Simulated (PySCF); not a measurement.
B3LYP has the VWN-RPA correlation part, as in Gaussian. 

Level of theory: B3LYP-D3(BJ)/def2-TZVP in PySCF.

```python
import json, numpy as np
from pyscf import gto, dft
from fastk import lowrank_exchange
atoms = """
C      2.069961    -0.259908    -0.047701
C      0.769208     0.217983    -0.687507
C     -0.506790    -0.310935    -0.020599
C     -1.739581     0.079916    -0.835892
C     -0.645739     0.167027     1.425421
H      2.935685     0.088693    -0.613811
H      2.179521     0.105293     0.974561
H      2.112093    -1.351805    -0.016282
H      0.738533     1.313729    -0.684366
H      0.759237    -0.082175    -1.739989
H     -0.443148    -1.406361    -0.009344
H     -1.670377    -0.288863    -1.861516
H     -1.844962     1.167742    -0.879513
H     -2.652551    -0.324106    -0.393424
H     -0.677295     1.259851     1.467240
H      0.184017    -0.167343     2.049060
H     -1.567810    -0.208735     1.873659
"""
def scf(charge, spin, dm0=None):
    mol = gto.M(atom=atoms, basis='def2-tzvp', ecp={}, charge=charge, spin=spin, verbose=4, max_memory=15120)
    mf = dft.KS(mol, xc='b3lyp').density_fit(auxbasis="def2-universal-jkfit")
    mf.disp = 'd3bj'
    mf.grids.level = 3
    mf.conv_tol = 1e-8
    mf.max_cycle = 60
    mf.kernel(dm0)
    if not mf.converged:
        mf = mf.newton().run(mf.mo_coeff, mf.mo_occ).undo_soscf()
    return mf
mf = scf(0, 0)
lowrank_exchange(mf)  # same exchange matrices as the stock routine, built faster for response steps
e, occ = np.ravel(mf.mo_energy), np.ravel(mf.mo_occ)
ev = 27.211386245988
occupied, empty = np.sort(e[occ > 0]) * ev, np.sort(e[occ == 0]) * ev
print("highest occupied levels (eV):", np.round(occupied[-6:], 3))
print("lowest empty levels (eV):", np.round(empty[:6], 3))
res = dict(converged=bool(mf.converged), energy=mf.e_tot, dispersion=float(mf.get_dispersion()) if mf.do_disp() else 0.0, nlc=bool(mf.do_nlc()), nao=mf.mol.nao, cycles=mf.cycles,
           occupied=occupied[-8:].tolist(), empty=empty[:8].tolist(), dipole=mf.dip_moment().tolist(), s2=float(mf.spin_square()[0]),
           mulliken=mf.mulliken_pop(verbose=3)[1].tolist(), meta_lowdin=mf.mulliken_meta(verbose=3)[1].tolist())
mf.grids = dft.gen_grid.Grids(mf.mol).set(level=1).build()  # coarser grid for the response steps
for singlet, n in ((True, 6), (False, 3)):
    td = mf.TDA(); td.singlet = singlet; td.nstates = n; td.conv_tol = 1e-4; td.kernel(); td.analyze(verbose=3)
    res["singlets" if singlet else "triplets"] = dict(e=(td.e * ev).tolist(), converged=np.ravel(td.converged).tolist(), f=td.oscillator_strength().tolist() if singlet else None)
dm = mf.make_rdm1()
res["vertical"] = []
for charge, spin in [(1, 1)]:
    ion = scf(charge, spin, np.array([dm / 2, dm / 2]) if dm.ndim == 2 else dm.sum(0))
    res["vertical"].append(dict(charge=charge, spin=spin, energy=ion.e_tot, converged=bool(ion.converged), s2=float(ion.spin_square()[0]), homo=float(np.ravel(ion.mo_energy)[np.ravel(ion.mo_occ) > 0].max() * ev)))
json.dump(res, open("result.json", "w"))
```

Output (fastk is a local helper that only speeds up exchange builds; the second block of atomic charges is the meta-Löwdin one):

```
nuclear repulsion = 192.603988434293
number of shells = 103
number of NR pGTOs = 326
number of NR cGTOs = 227
basis = def2-tzvp
ecp = {}

******** <class 'pyscf.df.df_jk.DFRKS'> ********
method = DFRKS
initial guess = minao
damping factor = 0
level_shift factor = 0
DIIS = <class 'pyscf.scf.diis.CDIIS'>
diis_start_cycle = 1
diis_space = 8
diis_damp = 0
SCF conv_tol = 1e-08
SCF conv_tol_grad = None
SCF max_cycles = 60
direct_scf = False
XC library pyscf.dft.libxc version 7.1.2
    S. Lehtola, C. Steigemann, M. J. T. Oliveira, and M. A. L. Marques,  SoftwareX 7, 1–5 (2018)
XC functionals = b3lyp
    P. J. Stephens, F. J. Devlin, C. F. Chabalowski, and M. J. Frisch,  J. Phys. Chem. 98, 11623 (1994)
radial grids:
    Treutler-Ahlrichs [JCP 102, 346 (1995); DOI:10.1063/1.469408] (M4) radial grids

becke partition: Becke, JCP 88, 2547 (1988); DOI:10.1063/1.454033
grids dens level: 3
symmetrized grids: False
small_rho_cutoff = 0
Initial guess from minao.
tot grids = 188288
******** <class 'pyscf.df.df.DF'> ********
auxbasis = def2-universal-jkfit
Calc dispersion correction with DFTD3.
Parameters: xc=b3lyp, version=d3bj, atm=False
init E= -197.937780544862
  HOMO = -0.365789352138179  LUMO = -0.00642356263141153  gap/eV = 9.77884
cycle= 1 E= -197.798503890515  delta_E= 0.139  |g|= 0.509  |ddm|= 2.66
  HOMO = -0.230777682012227  LUMO = 0.0553495327648186  gap/eV = 7.78592
cycle= 2 E= -197.759838738545  delta_E= 0.0387  |g|= 0.64  |ddm|= 0.948
  HOMO = -0.31924935749919  LUMO = 0.0313397044523853  gap/eV = 9.54001
cycle= 3 E= -197.868415809477  delta_E= -0.109  |g|= 0.0428  |ddm|= 0.595
  HOMO = -0.314053949416806  LUMO = 0.0322125864045972  gap/eV = 9.42239
cycle= 4 E= -197.868678197596  delta_E= -0.000262  |g|= 0.0281  |ddm|= 0.0534
  HOMO = -0.316480749038303  LUMO = 0.0319772283620914  gap/eV = 9.48202
cycle= 5 E= -197.868859686719  delta_E= -0.000181  |g|= 0.00414  |ddm|= 0.0195
  HOMO = -0.316251031769205  LUMO = 0.0319861858730341  gap/eV = 9.47602
cycle= 6 E= -197.868863490979  delta_E= -3.8e-06  |g|= 0.000578  |ddm|= 0.00368
  HOMO = -0.316280355493492  LUMO = 0.0319805654729706  gap/eV = 9.47666
cycle= 7 E= -197.868863573928  delta_E= -8.29e-08  |g|= 0.000199  |ddm|= 0.000863
  HOMO = -0.316278815506531  LUMO = 0.0319811924032365  gap/eV = 9.47664
cycle= 8 E= -197.868863583383  delta_E= -9.45e-09  |g|= 6.45e-05  |ddm|= 0.000193
  HOMO = -0.316277809648278  LUMO = 0.0319815007011641  gap/eV = 9.47662
Extra cycle  E= -197.868863582783  delta_E= 6e-10  |g|= 8.16e-05  |ddm|= 9.76e-05
converged SCF energy = -197.868863582783
highest occupied levels (eV): [-10.394  -9.838  -9.533  -8.818  -8.753  -8.606]
lowest empty levels (eV): [0.87  1.57  1.856 2.029 2.655 2.706]
Calc dispersion correction with DFTD3.
Parameters: xc=b3lyp, version=d3bj, atm=False
Dipole moment(X, Y, Z, Debye):  0.02900, -0.08308, -0.04615
 ** Mulliken atomic charges  **
charge of    0C =     -0.34757
charge of    1C =     -0.13969
charge of    2C =      0.00935
charge of    3C =     -0.32668
charge of    4C =     -0.35175
charge of    5H =      0.11085
charge of    6H =      0.10888
charge of    7H =      0.09986
charge of    8H =      0.07792
charge of    9H =      0.08360
charge of   10H =      0.05293
charge of   11H =      0.10476
charge of   12H =      0.09720
charge of   13H =      0.10563
charge of   14H =      0.09667
charge of   15H =      0.11230
charge of   16H =      0.10575
 ** Mulliken atomic charges  **
charge of    0C =     -0.32654
charge of    1C =     -0.18087
charge of    2C =     -0.03892
charge of    3C =     -0.32731
charge of    4C =     -0.32968
charge of    5H =      0.10820
charge of    6H =      0.10396
charge of    7H =      0.10213
charge of    8H =      0.09096
charge of    9H =      0.09453
charge of   10H =      0.08710
charge of   11H =      0.10338
charge of   12H =      0.10029
charge of   13H =      0.10386
charge of   14H =      0.09940
charge of   15H =      0.10485
charge of   16H =      0.10465
tot grids = 55568

******** <class 'pyscf.tdscf.rks.TDA'> for <class 'pyscf.df.df_jk.DFRKS'> ********
nstates = 6 singlet
deg_eia_thresh = 1.000e-03
wfnsym = None
conv_tol = 0.0001
eigh lindep = 1e-12
eigh level_shift = 0
eigh max_cycle = 100

Excitation energies (eV)
[8.53406087 8.67052823 8.76021361 9.27503747 9.35047208 9.46353166]

** Singlet excitation energies and oscillator strengths **
Excited State   1:      8.53406 eV    145.28 nm  f=0.0082
Excited State   2:      8.67053 eV    142.99 nm  f=0.0253
Excited State   3:      8.76021 eV    141.53 nm  f=0.0035
Excited State   4:      9.27504 eV    133.68 nm  f=0.0419
Excited State   5:      9.35047 eV    132.60 nm  f=0.0210
Excited State   6:      9.46353 eV    131.01 nm  f=0.0197

******** <class 'pyscf.tdscf.rks.TDA'> for <class 'pyscf.df.df_jk.DFRKS'> ********
nstates = 3 triplet
deg_eia_thresh = 1.000e-03
wfnsym = None
conv_tol = 0.0001
eigh lindep = 1e-12
eigh level_shift = 0
eigh max_cycle = 100

Excitation energies (eV)
[8.30679387 8.42187735 8.51971607]

** Triplet excitation energies and oscillator strengths **
Excited State   1:      8.30679 eV    149.26 nm  f=0.0000
Excited State   2:      8.42188 eV    147.22 nm  f=0.0000
Excited State   3:      8.51972 eV    145.53 nm  f=0.0000

nuclear repulsion = 192.603988434293
number of shells = 103
number of NR pGTOs = 326
number of NR cGTOs = 227
basis = def2-tzvp
ecp = {}

******** <class 'pyscf.df.df_jk.DFUKS'> ********
method = DFUKS
initial guess = minao
damping factor = 0
level_shift factor = 0
DIIS = <class 'pyscf.scf.diis.CDIIS'>
diis_start_cycle = 1
diis_space = 8
diis_damp = 0
SCF conv_tol = 1e-08
SCF conv_tol_grad = None
SCF max_cycles = 60
direct_scf = False
number electrons alpha = 21  beta = 20
XC library pyscf.dft.libxc version 7.1.2
    S. Lehtola, C. Steigemann, M. J. T. Oliveira, and M. A. L. Marques,  SoftwareX 7, 1–5 (2018)
XC functionals = b3lyp
    P. J. Stephens, F. J. Devlin, C. F. Chabalowski, and M. J. Frisch,  J. Phys. Chem. 98, 11623 (1994)
radial grids:
    Treutler-Ahlrichs [JCP 102, 346 (1995); DOI:10.1063/1.469408] (M4) radial grids

becke partition: Becke, JCP 88, 2547 (1988); DOI:10.1063/1.454033
grids dens level: 3
symmetrized grids: False
small_rho_cutoff = 0
tot grids = 188288
******** <class 'pyscf.df.df.DF'> ********
auxbasis = def2-universal-jkfit
Calc dispersion correction with DFTD3.
Parameters: xc=b3lyp, version=d3bj, atm=False
init E= -197.868863582783
  alpha nocc = 21  HOMO = -0.316278855068724  LUMO = 0.031981230512713
  beta  nocc = 20  HOMO = -0.321658744378914  LUMO = -0.316278855068723

WARN: HOMO -0.316278855068724 >= LUMO -0.316278855068723

cycle= 1 E= -197.432512863133  delta_E= 0.436  |g|= 0.255  |ddm|= 0.446
  alpha nocc = 21  HOMO = -0.585902812568245  LUMO = -0.166279119338547
  beta  nocc = 20  HOMO = -0.583755472599716  LUMO = -0.54643147314707
  HOMO = -0.5837554726  LUMO = -0.546431473147  gap/eV = 1.01564
cycle= 2 E= -197.385534839075  delta_E= 0.047  |g|= 0.411  |ddm|= 0.538
  alpha nocc = 21  HOMO = -0.543817780620776  LUMO = -0.141930839925262
  beta  nocc = 20  HOMO = -0.541180957449796  LUMO = -0.487145726807206
  HOMO = -0.54118095745  LUMO = -0.487145726807  gap/eV = 1.47037
cycle= 3 E= -197.471716148601  delta_E= -0.0862  |g|= 0.0476  |ddm|= 0.249
  alpha nocc = 21  HOMO = -0.535924692235145  LUMO = -0.138232982844759
  beta  nocc = 20  HOMO = -0.533650728261175  LUMO = -0.478194313069238
  HOMO = -0.533650728261  LUMO = -0.478194313069  gap/eV = 1.50905
cycle= 4 E= -197.472641415777  delta_E= -0.000925  |g|= 0.0203  |ddm|= 0.0445
  alpha nocc = 21  HOMO = -0.536031796326121  LUMO = -0.137412892876533
  beta  nocc = 20  HOMO = -0.533796561927762  LUMO = -0.475809901250518
  HOMO = -0.533796561928  LUMO = -0.475809901251  gap/eV = 1.57790
cycle= 5 E= -197.472857388838  delta_E= -0.000216  |g|= 0.00487  |ddm|= 0.0157
  alpha nocc = 21  HOMO = -0.536239756095301  LUMO = -0.137505344043085
  beta  nocc = 20  HOMO = -0.534018655521316  LUMO = -0.475690653874725
  HOMO = -0.534018655521  LUMO = -0.475690653875  gap/eV = 1.58719
cycle= 6 E= -197.472874492904  delta_E= -1.71e-05  |g|= 0.00365  |ddm|= 0.00765
  alpha nocc = 21  HOMO = -0.536242022669223  LUMO = -0.137519995494419
  beta  nocc = 20  HOMO = -0.534062974416841  LUMO = -0.475666104810283
  HOMO = -0.534062974417  LUMO = -0.47566610481  gap/eV = 1.58906
cycle= 7 E= -197.472887253874  delta_E= -1.28e-05  |g|= 0.0014  |ddm|= 0.00454
  alpha nocc = 21  HOMO = -0.536425054850746  LUMO = -0.137551916376871
  beta  nocc = 20  HOMO = -0.534225239838865  LUMO = -0.475681479073689
  HOMO = -0.534225239839  LUMO = -0.475681479074  gap/eV = 1.59306
cycle= 8 E= -197.472893995712  delta_E= -6.74e-06  |g|= 0.000954  |ddm|= 0.00421
  alpha nocc = 21  HOMO = -0.536512753713875  LUMO = -0.137547989024288
  beta  nocc = 20  HOMO = -0.534291149213674  LUMO = -0.475673982042959
  HOMO = -0.534291149214  LUMO = -0.475673982043  gap/eV = 1.59505
cycle= 9 E= -197.472900761851  delta_E= -6.77e-06  |g|= 0.000766  |ddm|= 0.00517
  alpha nocc = 21  HOMO = -0.536640473402862  LUMO = -0.13750310100064
  beta  nocc = 20  HOMO = -0.534362679420494  LUMO = -0.475609108439937
  HOMO = -0.53436267942  LUMO = -0.47560910844  gap/eV = 1.59877
cycle= 10 E= -197.472911126006  delta_E= -1.04e-05  |g|= 0.000565  |ddm|= 0.011
  alpha nocc = 21  HOMO = -0.536779089976579  LUMO = -0.137479467077373
  beta  nocc = 20  HOMO = -0.534453874479876  LUMO = -0.47558431992093
  HOMO = -0.53445387448  LUMO = -0.475584319921  gap/eV = 1.60192
cycle= 11 E= -197.472915910594  delta_E= -4.78e-06  |g|= 0.00034  |ddm|= 0.00912
  alpha nocc = 21  HOMO = -0.536848449249721  LUMO = -0.137464545670742
  beta  nocc = 20  HOMO = -0.534496029203506  LUMO = -0.475580197885133
  HOMO = -0.534496029204  LUMO = -0.475580197885  gap/eV = 1.60318
cycle= 12 E= -197.472917127018  delta_E= -1.22e-06  |g|= 0.000175  |ddm|= 0.00497
  alpha nocc = 21  HOMO = -0.536855827357351  LUMO = -0.137456142346693
  beta  nocc = 20  HOMO = -0.534495838371615  LUMO = -0.47560128431828
  HOMO = -0.534495838372  LUMO = -0.475601284318  gap/eV = 1.60260
cycle= 13 E= -197.472917390282  delta_E= -2.63e-07  |g|= 0.000141  |ddm|= 0.00131
  alpha nocc = 21  HOMO = -0.536852282728  LUMO = -0.137452048554273
  beta  nocc = 20  HOMO = -0.534491262931394  LUMO = -0.475601634835396
  HOMO = -0.534491262931  LUMO = -0.475601634835  gap/eV = 1.60247
cycle= 14 E= -197.472917555155  delta_E= -1.65e-07  |g|= 0.000115  |ddm|= 0.000807
  alpha nocc = 21  HOMO = -0.536859795477875  LUMO = -0.13745167252209
  beta  nocc = 20  HOMO = -0.534498559863802  LUMO = -0.475599158909368
  HOMO = -0.534498559864  LUMO = -0.475599158909  gap/eV = 1.60273
cycle= 15 E= -197.472917724854  delta_E= -1.7e-07  |g|= 0.000114  |ddm|= 0.000937
  alpha nocc = 21  HOMO = -0.536854735341759  LUMO = -0.137451792434796
  beta  nocc = 20  HOMO = -0.534496226355981  LUMO = -0.475600381553903
  HOMO = -0.534496226356  LUMO = -0.475600381554  gap/eV = 1.60264
cycle= 16 E= -197.472917882734  delta_E= -1.58e-07  |g|= 0.00011  |ddm|= 0.000769
  alpha nocc = 21  HOMO = -0.536839196329471  LUMO = -0.137449741138703
  beta  nocc = 20  HOMO = -0.534490481831839  LUMO = -0.475596599205584
  HOMO = -0.534490481832  LUMO = -0.475596599206  gap/eV = 1.60258
cycle= 17 E= -197.47291840162  delta_E= -5.19e-07  |g|= 9.98e-05  |ddm|= 0.00266
  alpha nocc = 21  HOMO = -0.536809134977603  LUMO = -0.137447612770572
  beta  nocc = 20  HOMO = -0.534490953866792  LUMO = -0.475582226705946
  HOMO = -0.534490953867  LUMO = -0.475582226706  gap/eV = 1.60299
cycle= 18 E= -197.472919497228  delta_E= -1.1e-06  |g|= 8.16e-05  |ddm|= 0.00676
  alpha nocc = 21  HOMO = -0.536791634177586  LUMO = -0.137445953522313
  beta  nocc = 20  HOMO = -0.534490626143939  LUMO = -0.47557331250588
  HOMO = -0.534490626144  LUMO = -0.475573312506  gap/eV = 1.60322
cycle= 19 E= -197.47292013354  delta_E= -6.36e-07  |g|= 7.39e-05  |ddm|= 0.00528
  alpha nocc = 21  HOMO = -0.536766130317529  LUMO = -0.137444213662476
  beta  nocc = 20  HOMO = -0.534489215210389  LUMO = -0.475562059297772
  HOMO = -0.53448921521  LUMO = -0.475562059298  gap/eV = 1.60349
cycle= 20 E= -197.472920624147  delta_E= -4.91e-07  |g|= 7.06e-05  |ddm|= 0.00597
  alpha nocc = 21  HOMO = -0.53677124762331  LUMO = -0.137444349056377
  beta  nocc = 20  HOMO = -0.534468818240807  LUMO = -0.475581256347578
  HOMO = -0.534468818241  LUMO = -0.475581256348  gap/eV = 1.60241
cycle= 21 E= -197.472920632623  delta_E= -8.48e-09  |g|= 4.32e-05  |ddm|= 0.000267
  alpha nocc = 21  HOMO = -0.53676736608767  LUMO = -0.137444188810161
  beta  nocc = 20  HOMO = -0.534463643303177  LUMO = -0.475582692310418
  HOMO = -0.534463643303  LUMO = -0.47558269231  gap/eV = 1.60223
Extra cycle  E= -197.472920644764  delta_E= -1.21e-08  |g|= 3.81e-05  |ddm|= 0.000196
converged SCF energy = -197.472920644764  <S^2> = 0.75227746  2S+1 = 2.0022762
```

Cost: about 8 core-minutes (a rough figure).
